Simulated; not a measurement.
Trend from Tl4+ to U4+: ionisation energy by Delta-SCF between NIST ground configurations, and size. Calculated with a radial shooting solver on a logarithmic mesh with Libxc functionals: scalar-relativistic Kohn-Sham, BLYP, spin-polarised, spherical densities, point nucleus; open shells are filled with parallel spins first (spin-orbit coupling, left out, can overturn this in heavy ions).

species       configuration  configuration of the ion  IE (eV)  NIST (eV)       kind  outermost  <r> outermost (bohr)  r at 0.001 e/bohr^3 (bohr)
Tl4+          [Xe] 4f14 5d9             [Xe] 4f14 5d8   66.585       62.6       exp.         5d                  1.30                        3.05
Pb4+         [Xe] 4f14 5d10             [Xe] 4f14 5d9   69.393       68.8  semi-emp.         5d                  1.26                        3.02
Bi4+     [Xe] 4f14 5d10 6s1            [Xe] 4f14 5d10   56.961      54.86       exp.         6s                  1.95                        3.20
Po4+                   [Hg]        [Xe] 4f14 5d10 6s1   59.498         57     theory         6s                  1.89                        3.29
At4+               [Hg] 6p1                      [Hg]   47.409     50.390  semi-emp.         6p                  2.18                        3.48
Rn4+               [Hg] 6p2                  [Hg] 6p1   50.531         53     theory         6p                  2.09                        3.55
Fr4+               [Hg] 6p3                  [Hg] 6p2   53.547         50     theory         6p                  2.01                        3.56
Ra4+               [Hg] 6p4                  [Hg] 6p3   54.280         53     theory         6p                  1.95                        3.56
Ac4+               [Hg] 6p5                  [Hg] 6p4   57.449         55     theory         6p                  1.88                        3.54
Th4+                   [Rn]                  [Hg] 6p5   60.582         58     theory         6p                  1.81                        3.51
Pa4+               [Rn] 5f1                      [Rn]   45.356       44.3     theory         6p                  1.77                        3.48
U4+                [Rn] 5f2                  [Rn] 5f1   47.611         46     theory         6p                  1.74                        3.44

Reference values: NIST Atomic Spectra Database (exp. = measured, semi-emp. = semi-empirical, theory = theoretical value adopted there). Open shells are spherical and high-spin; term and fine-structure splittings are not resolved. Spin-orbit splitting is averaged out at the scalar-relativistic level.

Timing: 24 timed runs behind this needed 0.37 to 0.47 s of wall time each (median 0.41 s), on one thread (processor not recorded).
